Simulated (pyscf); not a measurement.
**F–C•(SiH₃)–O–SiH₃, doublet**

Gas-phase minimum from PySCF at ωB97X-D3(BJ)/def2-SVP, one conformer. F–C•(SiH₃)–O–SiH₃ lies 32.9 kcal/mol over its isomer F–CH•–SiH₂–O–SiH₃ (electronic energy, ωB97M-D3(BJ)). 

```xyz
11

F     -1.8902    -0.0282    -0.2788
C     -1.2283    -0.6924    -1.2633
Si    -1.9405    -0.7106    -2.9883
O      0.0873    -0.7841    -1.0283
Si     0.8265    -0.5134     0.4788
H     -3.4089    -0.9157    -2.8648
H     -1.3041    -1.8379    -3.7214
H     -1.6903     0.5583    -3.7416
H      0.1830    -1.3561     1.5209
H      0.7446     0.9240     0.8476
H      2.2381    -0.9147     0.2678
```
Charge 0, spin multiplicity 2.

Bonded distances (Å): F1–C2 1.360, C2–Si3 1.866, C2–O4 1.340, Si3–H6 1.488, Si3–H7 1.488, Si3–H8 1.497, O4–Si5 1.700, Si5–H9 1.487, Si5–H10 1.486, Si5–H11 1.483. Angles (°): F1–C2–Si3 119.2, F1–C2–O4 112.6, Si3–C2–O4 122.4, C2–Si3–H6 107.5, C2–Si3–H7 107.4, C2–Si3–H8 113.1, H6–Si3–H7 111.0, H6–Si3–H8 108.9, H7–Si3–H8 108.8, C2–O4–Si5 124.9, O4–Si5–H9 110.1, O4–Si5–H10 110.5, O4–Si5–H11 104.2, H9–Si5–H10 110.5 (the first ones only).

Properties at ωB97X-D3(BJ)/def2-SVP:

| Item | Result |
|---|---|
| Harmonic wavenumbers, unscaled | 45, 104, 127, 162, 216, 225, 415, 628, 651, 667, 712, 772, 824, 928, 951, 962, 967, 972, 988, 1202, 1410, 2223, 2278, 2284, 2286, 2289, 2311 cm⁻¹ |
| Zero-point energy | 39.5 kcal/mol |
| Rotational symmetry number | 1 |
| Entropy of this conformer at 298 K and 1 atm, rigid rotor and harmonic oscillator, modes under 100 cm⁻¹ raised to 100 | 370.4 J/(mol K) |
| Dipole moment | 0.83 D |
| Spin expectation value S2 | 0.753 |

Single-point totals, which compare only within one level:

| level | total energy (hartree) |
|---|---|
| ωB97X-D3(BJ)/def2-TZVP | -795.93053 |
| PBE/def2-TZVP | -795.30499 |
| r²SCAN/def2-TZVP | -795.68652 |
| B3LYP-D3(BJ)/def2-TZVP | -795.90466 |
| PBE0-D3(BJ)/def2-TZVP | -795.37487 |
| M06-2X/def2-TZVP | -795.70996 |
| ωB97M-D3(BJ)/def2-TZVP | -795.96380 |

The lowest mode is so soft that the shape along it may change with the basis. Soft torsions are taken as harmonic, which can shift the entropy by several J/(mol K).
